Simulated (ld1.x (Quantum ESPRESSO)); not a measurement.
**curium PAW: all-electron and pseudo phase curves**

- Element: curium
- Generator: ld1.x (Quantum ESPRESSO) 7.5
- Type: PAW
- Functional: BP86
- Relativity: scalar-relativistic
- Frozen core: [Xe] 4f14 5d10 6s2
- Valence charge: 16
- Reference configuration: 5f7 6p6 6d1 7s2 7p0
- Partial waves: 7s (bound): rcut 2.70, rcutus 3.55 bohr; 7s channel at 0.65 Ry: rcut 2.70, rcutus 3.55 bohr; 6p (bound): rcut 2.20, rcutus 2.40 bohr; 7p (bound, empty): rcut 2.20, rcutus 2.40 bohr; 6d (bound): rcut 2.70, rcutus 3.60 bohr; 6d channel at 1.5 Ry: rcut 2.70, rcutus 3.60 bohr; 5f (bound): rcut 1.10, rcutus 1.50 bohr; 5f channel at 2.65 Ry: rcut 1.10, rcutus 1.50 bohr
- Local potential: all-electron potential smoothed inside 1.95 bohr (lloc = -2)
- Core correction: a·sin(br)/r model core, default radius (ld1.x builds one for every PAW set, though the input has nlcc=.false.)
- Augmentation charge: PSQ, radius 1.15 bohr

The phase is arctan(r·u′/u) with u = r·R(r), unwrapped; energies in Ry, scanned from -4 to 5 Ry. A pole is an energy at which the radial function vanishes at the test radius. The pseudo phase is shifted by a multiple of π to meet the all-electron one at the reference energy, and phase errors are pseudo minus all-electron; the curves can meet again beyond the range given. Levels narrower than the energy grid can be missing from the lists of poles. Where the grid stepped over a known ghost or core level, its pole and its step of π were put in at the level’s energy.

| channel | radius (bohr) | reference energy (Ry) | poles, all-electron | poles, pseudo | unbroken range about the reference energy with phases within 0.05 rad | phase error 1 Ry above the reference energy (rad) |
| --- | --- | --- | --- | --- | --- | --- |
| s | 3.92 | -0.34 | 0.41, 4.46 | -2.19, 0.41, 3.83 | -2.2 to 1.8 | -0.001 |
| p | 3.92 | -0.09 | -1.90, 1.45 | -1.90, 1.43 | below 3.1 | -0.004 |
| d | 3.92 | -0.16 | 0.14, 3.12 | 0.14, 2.97 | below 3.6 | -0.003 |
| f | 3.92 | -0.51 | -0.49, 2.06 | -0.49, 2.06 | the whole range | -0.000 |

Note: ghost state, extra bound levels that the all-electron valence spectrum of the same l lacks: s at -29.8 eV. A true bound ghost makes a file unfit for plane-wave use.

Phases in the f channel:

| E (Ry) | all-electron | pseudo |
| --- | --- | --- |
| -4.00 | 1.448 | 1.448 |
| -3.52 | 1.441 | 1.441 |
| -3.04 | 1.432 | 1.432 |
| -2.56 | 1.421 | 1.421 |
| -2.08 | 1.407 | 1.407 |
| -1.60 | 1.389 | 1.389 |
| -1.12 | 1.360 | 1.360 |
| -0.64 | 1.292 | 1.292 |
| -0.16 | -1.867 | -1.867 |
| 0.32 | -2.042 | -2.042 |
| 0.80 | -2.903 | -2.903 |
| 1.28 | -4.366 | -4.367 |
| 1.76 | -4.636 | -4.637 |
| 2.24 | -4.750 | -4.750 |
| 2.72 | -4.851 | -4.852 |
| 3.20 | -5.055 | -5.057 |
| 3.68 | -6.544 | -6.561 |
| 4.16 | -7.587 | -7.589 |
| 4.64 | -7.742 | -7.742 |

Run time: the run behind this needed 4.8 s (wall time) on one thread (processor not recorded).
